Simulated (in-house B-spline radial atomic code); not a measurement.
**Binding energies in the neptunium ion Np⁺**

NIST's tabulated ground configuration is [Rn] 5f4 6d1 7s1; each binding energy is the energy of the ion with one electron taken from that subshell, relaxed, less that of the parent. Computed with a radial B-spline atomic code at the basis-set limit: Dirac-Kohn-Sham LDA VWN5, spherical fractional occupations, Fermi nucleus of rms radius 5.74355 fm. Energies include first-order Breit, QED and recoil terms.

```tsv
subshell	X-ray name	binding energy (eV)	-ε (eV)	relaxation (eV)
1s	K	118758	118654.7	-783.1
2s	L1	22306.8	22261.0	-150.1
2p1/2	L2	21599.2	21504.0	-197.7
2p3/2	L3	17563.9	17469.5	-152.0
3s	M1	5667.2	5644.7	-44.9
3p1/2	M2	5321.3	5293.9	-49.0
3p3/2	M3	4391.9	4361.8	-41.6
3d3/2	M4	3839.5	3796.9	-50.6
3d5/2	M5	3651.4	3608.7	-48.2
4s	N1	1466.2	1452.0	-19.6
4p1/2	N2	1307.1	1292.3	-19.8
4p3/2	N3	1063.3	1047.8	-17.8
4d3/2	N4	807.7	790.9	-18.0
4d5/2	N5	762.9	746.1	-17.4
4f5/2	N6	426.5	408.0	-18.2
4f7/2	N7	414.7	396.2	-17.9
5s	O1	338.7	330.2	-9.8
5p1/2	O2	275.7	267.3	-9.5
5p3/2	O3	216.5	208.2	-8.7
5d3/2	O4	123.6	115.6	-8.0
5d5/2	O5	114.7	106.9	-7.8
6s	P1	61.57	56.04	-5.77
6p1/2	P2	42.93	37.68	-5.41
6p3/2	P3	32.91	27.98	-4.97
5f	-	16.55	10.50	-5.93
7s	-	12.5	9.71	-2.82
6d	-	11.8	8.14	-3.65
```

Relaxation = -ε minus the binding energy without Breit, QED and recoil terms. With a density functional, K lines can miss by some tenths of a per cent, more in light atoms. For a density functional the relaxation so defined is negative, because -ε of a Kohn-Sham level is smaller than the binding energy.

Emission lines follow as differences of binding energies, with λ = 12398.42 eV·Å / E:

| line | holes | energy (eV) | wavelength (Å) |
| --- | --- | --- | --- |
| K-L3 | 1s → 2p3/2 | 101193.9 | 0.12252 |
| K-L2 | 1s → 2p1/2 | 97158.6 | 0.12761 |
| K-M3 | 1s → 3p3/2 | 114365.9 | 0.10841 |
| L3-M5 | 2p3/2 → 3d5/2 | 13912.5 | 0.89117 |
| L2-M4 | 2p1/2 → 3d3/2 | 17759.7 | 0.69812 |
| L1-M3 | 2s → 3p3/2 | 17914.9 | 0.69207 |
| L3-M1 | 2p3/2 → 3s | 11896.7 | 1.0422 |
| L2-N4 | 2p1/2 → 4d3/2 | 20791.5 | 0.59632 |
| M5-N7 | 3d5/2 → 4f7/2 | 3236.7 | 3.8306 |
| M4-N6 | 3d3/2 → 4f5/2 | 3413.0 | 3.6327 |

Problem. What screening constant σ does Moseley's law, E = (3/4)·13.6057 eV·(Z - σ)², need for K-L3?

Solution. σ = -6.58.

Moseley's non-relativistic formula needs a falling, then negative, screening constant for heavy elements, because relativity binds the 1s electron more strongly than the formula allows.

Problem. What does it cost to remove both a 2p3/2 and a 6p3/2 electron?

Solution. 17609 eV, which is 12.16 eV more than the two single binding energies together.

Problem. What does it cost to remove both a 2s and a 5f electron?

Solution. 22338 eV, which is 15.11 eV more than the two single binding energies together.

Problem. What does it cost to remove both a 4p3/2 and a 7s electron?

Solution. 1083.5 eV, which is 7.741 eV more than the two single binding energies together.

Timing: 40 timed runs behind this took 1.2 to 1.7 s of wall time each (median 1.4 s), on one thread (processor not recorded).
